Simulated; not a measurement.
Values are calculated unless marked as measured or tabulated.
The rutherfordium ion Rf+, configuration [Rn] 5f14 6d1 7s2 (the NIST ground configuration).

Code: a radial shooting solver on a logarithmic mesh with Libxc functionals. Model: scalar-relativistic Kohn-Sham, Slater X-alpha with alpha = 0.667, spin-polarised, spherical densities, point nucleus; open shells are filled with parallel spins first (spin-orbit coupling, left out, can overturn this in heavy ions).

Energy parts (eV):
total: -1047503.90
kinetic: 1321473.95
electron-nucleus: -2734536.98
Hartree: 380903.23
exchange: -15344.09

Orbitals (lengths in bohr, moments of r in powers of bohr; <r^-3> diverges for s and p1/2):
orbital	occ.	eigenvalue (eV)	<r^-3>	<1/r>	<r^4>	<r>
1s down	1	-158207.1	-	158.2	9.752e-08	0.01119
1s up	1	-158207.1	-	158.2	9.752e-08	0.01119
2s up	1	-31094.45	-	37.26	0.00001250	0.04699
2s down	1	-31094.43	-	37.26	0.00001250	0.04699
2p up	3	-24409.70	81760	28.35	0.00001339	0.04578
2p down	3	-24409.69	81760	28.35	0.00001339	0.04578
3s up	1	-8150.258	-	13.48	0.0004415	0.1219
3s down	1	-8150.256	-	13.48	0.0004415	0.1219
3p up	3	-6347.330	20840	11.04	0.0005956	0.1295
3p down	3	-6347.328	20840	11.04	0.0005956	0.1295
3d up	5	-5094.991	2027	10.07	0.0004701	0.1187
3d down	5	-5094.984	2027	10.07	0.0004701	0.1187
4s up	1	-2225.219	-	5.903	0.008436	0.2611
4s down	1	-2225.210	-	5.903	0.008436	0.2611
4p up	3	-1640.824	5839	4.960	0.01279	0.2878
4p down	3	-1640.815	5839	4.960	0.01279	0.2878
4d up	5	-1163.873	529.4	4.464	0.01560	0.2971
4d down	5	-1163.862	529.4	4.464	0.01560	0.2971
4f up	7	-693.7909	123.2	4.122	0.01515	0.2852
4f down	7	-693.7818	123.2	4.122	0.01515	0.2852
5s up	1	-533.1568	-	2.760	0.1311	0.5238
5s down	1	-533.1386	-	2.760	0.1311	0.5238
5p up	3	-343.0041	1570	2.306	0.2312	0.5996
5p down	3	-342.9892	1570	2.306	0.2311	0.5996
5d up	5	-176.1447	120.9	1.944	0.4328	0.6883
5d down	5	-176.1253	120.9	1.944	0.4323	0.6882
6s up	1	-84.9898	-	1.176	3.017	1.139
6s down	1	-84.7835	-	1.178	2.991	1.137
6p up	3	-40.7492	241.3	0.8884	8.709	1.459
6p down	3	-40.3076	244.0	0.8923	8.561	1.453
5f up	7	-24.4846	16.31	1.404	2.352	0.9442
5f down	7	-24.3634	16.39	1.408	2.289	0.9406
7s up	1	-12.0536	-	0.4141	158.0	3.025
7s down	1	-11.3345	-	0.4091	168.8	3.063
6d up	1	-8.7967	7.071	0.5171	95.16	2.474
6d down	0	-8.0787	7.097	0.5155	102.7	2.496

The highest occupied level is 6d up at -8.797 eV. Spin moment in Bohr magnetons: 1.

Run time: the run behind this needed 0.43 s of wall time on one thread (processor not recorded).
